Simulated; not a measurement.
Results of a calculation; reference values are marked as such.
Q: All-electron atom: Ac2+ in [Rn] 7s1 (the NIST ground configuration). Code: a radial shooting solver on a logarithmic mesh with Libxc functionals. Model: Dirac Kohn-Sham, PBE, spin-unpolarised, spherical densities, finite nucleus; Fermi nuclear charge, rms radius 5.6697 fm. Some entries of the table are withheld. Estimate them.

orbital  occ.  eigenvalue (hartree)  r(max) (bohr)
1s1/2       2             -3923.766       0.008617
2s1/2       2             -724.0780        0.05105
2p1/2       2                   (1)        0.03672
2p3/2       4                   (2)        0.04527
3s1/2       2             -180.9178         0.1439
3p1/2       2             -168.9602         0.1334
3p3/2       4             -141.6942         0.1504
3d3/2       4             -122.3147         0.1160
3d5/2       6             -116.6885         0.1206
4s1/2       2             -45.33009            (3)
4p1/2       2             -39.97492         0.3172
4p3/2       4             -32.99083         0.3507
4d3/2       4             -24.33767         0.3393
4d5/2       6             -23.04259         0.3491
4f5/2       6             -11.70460         0.3000
4f7/2       8             -11.37842         0.3043
5s1/2       2             -10.11974         0.6753
5p1/2       2              -8.10108         0.6978
5p3/2       4              -6.53483         0.7699
5d3/2       4              -3.58256         0.8438
5d5/2       6              -3.35565         0.8683
6s1/2       2              -1.99332          1.465
6p1/2       2              -1.42897          1.609
6p3/2       4              -1.17513          1.798
7s1/2       1              -0.53769          3.409

A: 
(1) 2p1/2 eigenvalue (hartree): -698.0287
(2) 2p3/2 eigenvalue (hartree): -578.6132
(3) 4s1/2 r(max) (bohr): 0.3210

The run behind this needed 0.17 s of wall time on one thread (processor not recorded).
